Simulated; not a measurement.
Reactions of C2H6GeO, SMILES `O=C[CH2][GeH3]`.

Gas-phase electronic energies from the program, PBE0-D4/def2-TZVP geometries. CCSD(T)/CBS adds triple-zeta CCSD(T) − MP2 to the extrapolated MP2 energy (def2 sets, frozen cores). This one scheme is used for every species. Triplets are unrestricted, without spin–orbit coupling. For Ge outer-core shells are correlated without core-valence functions, which leaves a few kJ/mol of doubt a bond. Scalar relativity is left out up to krypton. One conformer a species, not always the lowest.

| reaction | CCSD/CBS(def2) (eV) |
| --- | --- |
| `O=C[CH2][GeH3]` → `O=[CH][GeH3]` + `[CH2]` (triplet) | 4.93 |
| `O=C[CH2][GeH3]` + `[CH3][Al]([OH])[F]` → `[CH3][Al]([F])[O][GeH3]` + `CC=O` | -0.47 |
| `O=C[CH2][GeH3]` + `BN` → `B[NH][GeH3]` + `CC=O` | -0.10 |
| `O=C[CH2][GeH3]` + `COCO` → `COCOC=O` + `[CH3][GeH3]` | -0.36 |
| `O=C[CH2][GeH3]` + `CB(C)O` → `CB(C)OC=O` + `[CH3][GeH3]` | -0.08 |
| `O=C[CH2][GeH3]` + `COC(O)(F)F` → `O[C](F)(F)[GeH3]` + `COCC=O` | 1.16 |
| `O=C[CH2][GeH3]` + HCl → `O=CCCl` + GeH₄ | 0.67 |
| `O=C[CH2][GeH3]` → `CC=O` + `[GeH2]` | 1.60 |
| `O=C[CH2][GeH3]` + `NC(=O)S` → `O=C(S)[NH][GeH3]` + `CC=O` | -0.37 |
| `O=C[CH2][GeH3]` + `N[SiH](F)F` → `F[SiH](F)[NH][GeH3]` + `CC=O` | -0.21 |

Task: Give the CCSD(T)/CBS values in the same order. (Estimate.)

Result: The calculation gave: 5.04, -0.44, -0.08, -0.37, -0.08, 1.15, 0.68, 1.67, -0.37, -0.20 eV.

Largest T1 diagnostic: 0.015, for `NC(=O)S`.

Wall times of runs on species here (2 to 13 atoms): PBE0-D4/def2-TZVP relaxation (24 runs), 0.65 s to 2.4 min each; PBE0-D4/def2-TZVP vibrational analysis (19 runs), 1.5 s to 3.7 min each. They ran on 2 to 4 threads of various AMD EPYC, Arm Neoverse and Intel Xeon processors (where recorded). Some hosts were shared with other jobs. The program was a development build.
